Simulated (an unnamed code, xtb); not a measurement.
**C4H8GeO: 12 structures ranked**

12 gas-phase structures of C4H8GeO, from a drawn sample of its isomers (lower ones may exist). Each was relaxed with GFN2-xTB:

A. `C=C/C=[C](\O)[GeH3]`, a singlet
B. `C=[C]([GeH3])/C=C\O`, a singlet
C. `C=C/C(O)=[CH]\[GeH3]`, a singlet
D. `C=C/C(O)=[CH]/[GeH3]`, a singlet
E. `C=C/[C]([GeH3])=C/O`, a singlet
F. `C=C(O)[C](=C)[GeH3]`, a singlet
G. `C=C/C=[C](/O)[GeH3]`, a singlet
H. `C=[C]([GeH3])/C=C/O`, a singlet
I. `O/C=C/C=[CH]/[GeH3]`, a singlet
J. `C=C/[C]([GeH3])=C\O`, a singlet
K. `C=C(O)/C=[CH]/[GeH3]`, a singlet
L. `C=C(O)/C=[CH]\[GeH3]`, a singlet

Question: Estimate their order in r2SCAN-D4/def2-SVP energy at these geometries, lowest first.

Answer: Calculated order at r2SCAN-D4/def2-SVP: E (0.0), D (0.5), L (0.8), J (0.9), K (1.2), F (1.3), I (1.4), C (1.6), A (3.4), G (3.5), H (3.7), B (4.1) kcal/mol. Less than 1 kcal/mol parts E and D; D and L; L and J; J and K; K and F; F and I; I and C; A and G; G and H; H and B, so the order within those pairs means little.

Energies above the lowest of each column, in kcal/mol; the last columns are at PBE0-D3(BJ)/def2-SVP geometries and were run for some of them only (a dash: not run or not comparable):

```json
{"structure": "E", "GFN2-xTB": "5.2", "HF/STO-3G": "3.9", "r2SCAN-D4/def2-SVP": "0.0", "PBE0-D3(BJ)/def2-SVP": "0.0", "CCSD(T)/def2-SVP + ΔMP2/def2-TZVPP": "0.8"}
{"structure": "D", "GFN2-xTB": "3.4", "HF/STO-3G": "1.9", "r2SCAN-D4/def2-SVP": "0.5", "PBE0-D3(BJ)/def2-SVP": "0.2", "CCSD(T)/def2-SVP + ΔMP2/def2-TZVPP": "0.0"}
{"structure": "L", "GFN2-xTB": "0.0", "HF/STO-3G": "0.0", "r2SCAN-D4/def2-SVP": "0.8", "PBE0-D3(BJ)/def2-SVP": "0.4", "CCSD(T)/def2-SVP + ΔMP2/def2-TZVPP": "1.0"}
{"structure": "J", "GFN2-xTB": "5.4", "HF/STO-3G": "3.8", "r2SCAN-D4/def2-SVP": "0.9", "PBE0-D3(BJ)/def2-SVP": "1.1", "CCSD(T)/def2-SVP + ΔMP2/def2-TZVPP": "1.3"}
{"structure": "K", "GFN2-xTB": "7.3", "HF/STO-3G": "2.8", "r2SCAN-D4/def2-SVP": "1.2", "PBE0-D3(BJ)/def2-SVP": "1.8", "CCSD(T)/def2-SVP + ΔMP2/def2-TZVPP": "1.3"}
{"structure": "F", "GFN2-xTB": "6.4", "HF/STO-3G": "3.2", "r2SCAN-D4/def2-SVP": "1.3", "PBE0-D3(BJ)/def2-SVP": "1.8", "CCSD(T)/def2-SVP + ΔMP2/def2-TZVPP": "0.8"}
{"structure": "I", "GFN2-xTB": "6.8", "HF/STO-3G": "2.2", "r2SCAN-D4/def2-SVP": "1.4", "PBE0-D3(BJ)/def2-SVP": "–", "CCSD(T)/def2-SVP + ΔMP2/def2-TZVPP": "–"}
{"structure": "C", "GFN2-xTB": "5.6", "HF/STO-3G": "4.3", "r2SCAN-D4/def2-SVP": "1.6", "PBE0-D3(BJ)/def2-SVP": "–", "CCSD(T)/def2-SVP + ΔMP2/def2-TZVPP": "–"}
{"structure": "A", "GFN2-xTB": "7.6", "HF/STO-3G": "5.1", "r2SCAN-D4/def2-SVP": "3.4", "PBE0-D3(BJ)/def2-SVP": "–", "CCSD(T)/def2-SVP + ΔMP2/def2-TZVPP": "–"}
{"structure": "G", "GFN2-xTB": "3.4", "HF/STO-3G": "1.5", "r2SCAN-D4/def2-SVP": "3.5", "PBE0-D3(BJ)/def2-SVP": "–", "CCSD(T)/def2-SVP + ΔMP2/def2-TZVPP": "–"}
{"structure": "H", "GFN2-xTB": "8.2", "HF/STO-3G": "6.4", "r2SCAN-D4/def2-SVP": "3.7", "PBE0-D3(BJ)/def2-SVP": "–", "CCSD(T)/def2-SVP + ΔMP2/def2-TZVPP": "–"}
{"structure": "B", "GFN2-xTB": "4.4", "HF/STO-3G": "5.2", "r2SCAN-D4/def2-SVP": "4.1", "PBE0-D3(BJ)/def2-SVP": "–", "CCSD(T)/def2-SVP + ΔMP2/def2-TZVPP": "–"}
```

CCSD(T)/def2-SVP + ΔMP2/def2-TZVPP has D and E and F and L within 1 kcal/mol of each other at the bottom, and every level picks one of them. CCSD(T)/def2-SVP + ΔMP2/def2-TZVPP orders those it was run on as D (0.0), E (0.8), F (0.8), L (1.0), J (1.3), K (1.3) kcal/mol. Less than 1 kcal/mol parts D and E; E and F; F and L; L and J; J and K, so the order within those pairs means little. Flexible structures stand in one conformer each, not always the lowest. Frequencies (GFN2-xTB) were run for D, E, F, J, K, L alone. ΔMP2 is the change of the MP2 energy from the smaller to the larger basis.

Over these structures GFN2-xTB departs from r2SCAN-D4/def2-SVP by 1.9 kcal/mol on average once a common shift is removed. The r2SCAN-D4/def2-SVP energy: about 3.3 s on a shared host (unnamed code).

Hardware used for the timed runs behind this: 2 threads of Arm Neoverse V1. The machines were shared, and the unnamed code was a development build.
